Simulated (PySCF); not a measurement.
CfH: one state, many levels of theory

State: sextet, about 9.9 electrons in the 5f shell (Mulliken), real f orbitals that mix terms. Set-up: PySCF, spin-free X2C with a Gaussian nucleus, basis sets Cf cc-pVDZ-X2C, H cc-pVDZ-DK. De refers to Cf (5f10 7s2) + H in their high-spin ground configurations, without counterpoise correction. The functionals are run spin-unrestricted. A positive dipole means Cf(−)H(+). Levels whose curve was spin-contaminated or gave no clean fit are not listed.

```csv
Level,Re (Å),ωe (cm⁻¹),De (eV),μ (D),"CPU s a point (SCF and correlation, without the integrals)"
UHF,2.158,1197,n/a,-3.35,3
UHF-MP2,2.012,1221,n/a,n/a,4.5
UHF-SCS-MP2,2.043,1214,n/a,n/a,n/a
PBE,2.043,1227,1.57,-2.50,6.5
r²SCAN,2.042,1251,1.78,-2.78,8.1
PBE0,2.053,1221,1.51,-2.85,12
r²SCAN0,2.057,1236,1.67,-3.02,11
LC-ωPBE,2.063,1256,1.63,-3.17,29
```

The bond length runs from 2.012 Å (UHF-MP2) to 2.158 Å (UHF). De spans 1.51 eV (PBE0, global hybrid GGA) to 1.78 eV (r²SCAN, meta-GGA).

Correlated steps freeze 34 core orbitals. These are scalar-relativistic numbers at best; spin–orbit coupling would shift them, the dissociation energy most. With d or f electrons several states lie close, and the lowest PBE0 determinant need not be the measured ground state.

The whole job (state search and all levels along the bond) took about 22 min on 2 threads of Arm Neoverse V2 (shared host), peak memory 4.4 GiB.
